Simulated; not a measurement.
Z-matrix (Å, degrees):
```
Si
Si 1 2.3506
Si 1 2.3522 2 109.39
Si 1 2.3564 2 109.35 3 -119.47
Si 1 2.3567 2 109.40 3 119.60
Si 3 2.3568 1 110.09 2 59.97
H 6 1.5115 3 108.69 1 -179.25
Si 3 2.3571 1 110.11 2 -58.85
H 8 1.5115 3 108.69 1 178.15
Si 8 2.3564 9 109.78 3 -122.85
H 10 1.5031 8 112.65 9 50.06
H 10 1.5102 11 108.30 8 119.19
Si 10 2.3540 11 112.37 12 117.74
O 13 1.6968 10 104.99 11 -49.30
C 14 1.4164 13 123.05 10 -179.57
H 15 1.1096 14 108.38 13 166.83
H 15 1.1142 16 108.18 14 -121.18
H 15 1.1159 16 108.13 17 -116.50
Si 4 2.3572 1 109.64 2 -178.52
H 19 1.5119 4 108.92 1 179.09
Si 6 2.3572 7 109.80 3 123.82
H 21 1.5031 6 112.74 7 -50.12
H 21 1.5102 22 108.29 6 -119.03
Si 21 2.3537 22 112.29 23 -117.81
O 24 1.6966 21 105.03 22 49.59
C 25 1.4169 24 123.20 21 174.24
H 26 1.1094 25 108.33 24 -169.49
H 26 1.1143 27 108.20 25 121.40
H 26 1.1159 27 108.16 28 116.52
Si 5 2.3574 1 109.57 2 179.35
H 30 1.5115 5 108.92 1 -179.98
Si 2 2.3581 1 110.02 3 -179.46
H 32 1.5116 2 108.72 1 179.45
Si 2 2.3584 1 109.15 3 -59.79
H 34 1.5118 2 108.92 1 -179.44
Si 2 2.3584 1 109.15 3 60.84
H 36 1.5119 2 108.90 1 178.51
Si 36 2.3590 37 109.66 2 -123.11
H 38 1.5038 36 112.44 37 50.16
H 38 1.5111 39 107.90 36 118.27
Si 19 2.3593 20 109.79 17 -117.54
H 41 1.5037 19 112.35 20 49.67
H 41 1.5110 42 107.92 11 -172.24
Si 34 2.3594 35 109.74 2 124.29
H 44 1.5037 34 112.64 35 -50.24
H 44 1.5110 45 107.91 39 -177.48
Si 32 2.3594 33 109.91 2 -122.94
H 47 1.5042 32 112.45 33 48.84
H 47 1.5110 48 107.82 32 118.45
Si 47 2.3597 48 112.95 49 118.02
H 50 1.5115 47 109.46 48 -51.56
Si 50 2.3574 51 108.58 17 -142.14
H 52 1.5039 50 112.37 51 50.52
H 52 1.5112 53 107.86 50 118.18
Si 52 2.3579 53 112.43 54 117.98
H 55 1.5119 52 108.65 53 -50.44
Si 55 2.3593 56 109.48 28 -96.00
H 57 1.5043 55 112.87 56 51.45
H 57 1.5109 58 107.81 32 -118.26
Si 3 2.3598 1 108.88 2 -179.49
H 60 1.5119 3 108.80 1 179.62
Si 30 2.3598 31 109.85 5 123.12
H 62 1.5037 30 112.49 31 -49.72
H 62 1.5110 63 107.90 22 178.13
Si 30 2.3599 31 109.81 5 -124.27
H 65 1.5041 30 112.60 31 49.65
H 65 1.5112 66 107.76 53 -177.31
Si 34 2.3632 35 109.38 2 -123.49
H 68 1.5053 34 111.85 35 50.28
H 68 1.5114 69 107.46 58 179.02
Si 36 2.3642 37 109.47 2 124.56
H 71 1.5052 36 112.05 37 -50.62
H 71 1.5112 72 107.50 48 -171.95
```
Charge 0, multiplicity 1.

Q: Predict the LUMO, total energy, HOMO, vertical ionisation energy (Delta-SCF), HOMO–LUMO gap and dipole moment from PBE-D3(BJ)/def2-SVP.

A: 
- LUMO = -2.52 eV
- total energy = -235085.78 eV
- HOMO = -5.80 eV
- vertical ionisation energy (Delta-SCF) = 7.20 eV
- HOMO–LUMO gap = 3.28 eV
- dipole moment = 1.45 D
